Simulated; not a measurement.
All-electron atom: Gd I in [Xe] 4f7 5d1 6s2 (the NIST ground configuration).

Method: scalar-relativistic Kohn-Sham, SCAN, spin-unpolarised, spherical densities, finite nucleus; meta-GGA in the generalised Kohn-Sham scheme; Fermi nuclear charge, rms radius 5.1569 fm; computed with a radial shooting solver on a logarithmic mesh with Libxc functionals.

Energy parts (eV):
part                      energy
total                 -306726.32
kinetic                329333.20
electron-nucleus      -748135.76
Hartree                118867.28
exchange-correlation    -6791.05

Orbitals (lengths in bohr, moments of r in powers of bohr):
orbital,occ.,eigenvalue (eV),<1/r>
1s,2,-50169.95,71.64
2s,2,-8306.210,16.64
2p,6,-7387.624,15.52
3s,2,-1851.158,6.115
3p,6,-1564.487,5.741
3d,10,-1186.397,5.438
4s,2,-376.9294,2.566
4p,6,-281.9365,2.361
4d,10,-150.2832,2.080
4f,7,-8.5916,1.520
5s,2,-50.8208,0.9942
5p,6,-27.8294,0.8374
5d,1,-2.4071,0.4747
6s,2,-4.2921,0.3152

The highest occupied level is 5d at -2.407 eV. The electron density at the nucleus is 6.58e+05 e/bohr^3 (large components only). Summed over all electrons, <r^2> = 82.40 bohr^2, which gives a Langevin (diamagnetic) susceptibility term of -65.3 x 10^-6 cm^3/mol. The density falls to 0.001 e/bohr^3 at r = 5.25 bohr.

Time and hardware: the run behind this took 0.2 s of wall time on one thread (processor not recorded).
